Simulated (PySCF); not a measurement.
Several molecules and their computed UV-vis stick spectra, shuffled. The calculation used TDDFT CAM-B3LYP/def2-SVPD, vertical, gas phase, core orbitals frozen in the response (PySCF). Geometries: PBE0-D3(BJ)/def2-SVP; one conformer of each isolated species. Triplets are in the Tamm–Dancoff approximation. Atoms past krypton carry core potentials; spin–orbit coupling is left out.

A. `C[B@H-]1[PH2+][B@H-](C)[PH2+]1` (C2H12B2P2)
B. `[CH]1[GeH2][C](CCC)=CC=1` (C7H12Ge)
C. `[H][Au]<-[PH](C)C` (C2H8AuP)
D. `CC#P` (C2H3P)
E. `C/C=N/O` (C2H5NO)

Lowest singlet levels (six at most, fewer where fewer were computed) with oscillator strengths:

1. 4.44 eV (f 0.103); 5.54 eV (f 0.000); 6.19 eV (f 0.003); 6.22 eV (f 0.004); 6.36 eV (f 0.001); 6.82 eV (f 0.057); T1 2.71 eV
2. 6.14 eV (f 0.001); 6.51 eV (f 0.002); 6.69 eV (f 0.001); 6.97 eV (f 0.008); 7.15 eV (f 0.000); 7.23 eV (f 0.042); T1 5.75 eV
3. 4.30 eV (f 0.000); 4.66 eV (f 0.001 summed over 2 states); 6.96 eV (f 0.046 summed over 2 states) [of 6 roots; the last level is left out, as the window may have cut its degenerate partner]
4. 6.11 eV (f 0.001); 6.86 eV (f 0.211); 6.87 eV (f 0.029); 7.56 eV (f 0.000); 7.56 eV (f 0.020); 8.29 eV (f 0.001); T1 4.22 eV
5. 5.38 eV (f 0.084); 5.39 eV (f 0.083); 6.13 eV (f 0.000); 6.14 eV (f 0.000); 6.23 eV (f 0.000); 6.24 eV (f 0.000); T1 4.75 eV

Task: Which spectrum belongs to which structure?

Result: 1 = B, 2 = A, 3 = D, 4 = E, 5 = C.
- A: S1 at 6.14 eV, HOMO→LUMO (83%), HOMO→LUMO+2 (13%); Löwdin shares by element: HOMO boron 33%, phosphorus 29% (atoms not listed hold the other 39%); LUMO phosphorus 28%, boron 24% or more, hydrogen 10% or more (atoms not listed hold the other 38%); HOMO -8.69 and LUMO 0.60 eV; point group Cs, 1 of its 6 listed states under f = 0.0005.
- B: S1 at 4.44 eV, HOMO→LUMO (97%); Löwdin shares by element: HOMO carbon 83% or more (atoms not listed hold the other 17%); LUMO carbon 72% or more (atoms not listed hold the other 28%); HOMO -7.69 and LUMO -0.16 eV.
- C: S1 at 5.38 eV, HOMO→LUMO (80%), HOMO→LUMO+2 (11%); for S1 the Löwdin share of gold is 62% in HOMO and 32% in LUMO; HOMO -7.86 and LUMO 0.43 eV; point group Cs, 4 of its 6 listed states under f = 0.0005.
- D: S1 at 4.30 eV, HOMO-1/HOMO→LUMO/LUMO+1 (≥95%); Löwdin shares by element: HOMO (one of a set within 0.03 eV) carbon 54%, phosphorus 42%; LUMO (one of a set within 0.03 eV) phosphorus 53%, carbon 40%; HOMO -8.68 and LUMO 0.26 eV; point group C3v, 3 of its 5 listed states under f = 0.0005.
- E: S1 at 6.11 eV, HOMO-1→LUMO (98%); Löwdin shares by element: HOMO oxygen 37%, carbon 30%, nitrogen 26%; LUMO carbon 42%, nitrogen 37%, hydrogen 8% or more; HOMO -8.81 and LUMO 1.20 eV; point group Cs, 1 of its 6 listed states under f = 0.0005.
B and D have S1 within 0.15 eV of each other; their strongest listed levels stand at 4.44 eV (f 0.103) and 6.96 eV (f 0.046).
A and E have S1 within 0.03 eV of each other; their strongest listed levels stand at 7.23 eV (f 0.042) and 6.86 eV (f 0.211).

A slash joins orbitals within 0.01 eV of each other, whose weights are summed (≥ marks a lower bound).

Time and hardware: 5 timed runs behind this (TDDFT CAM-B3LYP/def2-SVPD; inputs of 6 to 20 atoms) needed 2.8 s to 12 min of wall time each (median 94 s), on one thread of various Arm Neoverse and Intel Xeon processors (where recorded). Some hosts were shared, so the times are rough.
